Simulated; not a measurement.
Total energies of ZrMeCl3 (CH₃Cl₃Zr) from the program at PBE0-D4/def2-TZVPD, gas phase (1 Eh = 27.2114 eV = 2625.5 kJ/mol). The reference geometry is relaxed at PBE-D4/def2-SVP.

```xyz
8

Zr    0.525   -0.338    0.796
C    -0.608    0.391   -0.922
H    -1.632   -0.044   -0.928
H    -0.102    0.110   -1.872
H    -0.699    1.500   -0.889
Cl    2.644    0.642    0.582
Cl    0.542   -2.671    0.564
Cl   -0.670    0.410    2.669
```

```json
{"state": "charge 0 singlet", "geometry": "reference", "energy (Eh)": "-1467.36383"}
{"state": "charge -1 doublet", "geometry": "reference", "energy (Eh)": "-1467.39203"}
{"state": "free Zr atom (triplet)", "geometry": "–", "energy (Eh)": "-46.88229"}
{"state": "free C atom (triplet)", "geometry": "–", "energy (Eh)": "-37.80543"}
{"state": "free H atom (doublet)", "geometry": "–", "energy (Eh)": "-0.50104"}
{"state": "free Cl atom (doublet)", "geometry": "–", "energy (Eh)": "-459.99797"}
```

In the def2 sets Zr takes a core potential; there is no spin–orbit coupling.

Q: Work out the vertical electron affinity, to the doublet.

A: E(charge 0 singlet) − E(charge -1 doublet) = -1467.36383 − (-1467.39203) = 0.02820 Eh = 0.77 eV.

Q: What is the binding energy per atom against free atoms?

A: Atoms: 1 × (-46.88229) + 1 × (-37.80543) + 3 × (-0.50104) + 3 × (-459.99797) = -1466.18475 Eh. Binding: -1466.18475 − (-1467.36383) = 1.17908 Eh = 32.08 eV, or 4.01 eV for each of 8 atoms (no zero-point energy, no counterpoise term).

At PBE0-D4/def2-TZVPD the highest occupied level of the charge -1 doublet lies above zero (up to 0.95 eV). By energy differences its removal costs 0.77 eV (vertical, to the charge 0 singlet, at PBE0-D4/def2-TZVPD); a positive level beside a positive removal energy at the same level points to self-interaction error.

Timing: of two timed runs behind this (PBE0-D4/def2-TZVPD single point; inputs of 8 atoms), the shorter took 6.5 s of wall time and the longer 49 s, on 4 threads of Arm Neoverse V1. Launch command: `dft run in.yaml --threads 4 --pin off --events-out ev --progress --plain --max-ram 3916MiB`. The hosts were shared with other jobs. The program was a development build.
